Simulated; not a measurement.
The numbers below are computed, except where a source is named.
Tb2+, configuration [Xe] 4f9. Level of theory: scalar-relativistic Kohn-Sham, B86b exchange with PBE correlation, spin-unpolarised, spherical densities, point nucleus (a radial shooting solver on a logarithmic mesh with Libxc functionals).

Normalised radial functions P(r) = r R(r), r in bohr:

```
   r/bohr * 3d, o 4p (the largest magnitude, 2.21, reaches the edge; | marks zero, & curves that meet)
 0.004062                             &
 0.004729                             &
 0.005505                             *o
 0.006409                             *o
 0.007461                             *o
 0.008686                             *o
  0.01011                             * o
  0.01177                             * o
   0.0137                             * o
  0.01595                             *  o
  0.01857                             |*  o
  0.02162                             |*  o
  0.02517                             |*   o
   0.0293                             | *   o
  0.03411                             |  *   o
  0.03971                             |   *  o
  0.04623                             |    * o
  0.05382                             |      &
  0.06266                             |     o   *
  0.07294                             |   o       *
  0.08492                             | o             *
  0.09807                            o|                  *
   0.1142                         o   |                     *
   0.1329                     o       |                        *
   0.1547                   o         |                         *
   0.1801                  o          |                          *
   0.2097                    o        |                         *
   0.2441                       o     |                      *
   0.2842                             o                   *
   0.3309                             |      o       *
   0.3852                             |          * o
   0.4484                             |      *         o
    0.522                             |   *              o
   0.6077                             | *               o
   0.7075                             |*             o
   0.8236                             *          o
   0.9588                             *      o
    1.116                             *   o
    1.299                             * o
    1.513                             *o
    1.761                             &
     2.05                             &
    2.368                             &
    2.756                             &
    3.209                             &
    3.736                             &
    4.349                             &
    5.063                             &
    5.894                             &
    6.861                             &
    7.988                             &
    9.299                             &
    10.83                             &
```

3d: eigenvalue -1240.3 eV, 0 radial nodes, <r> = 0.217 bohr, 90 % of the charge inside 0.337 bohr. 4p: eigenvalue -294.19 eV, 2 radial nodes at r = 0.0937, 0.283 bohr, <r> = 0.574 bohr, 90 % of the charge inside 0.834 bohr.

Run time: the run behind this took 0.14 s of wall time on one thread (processor not recorded).
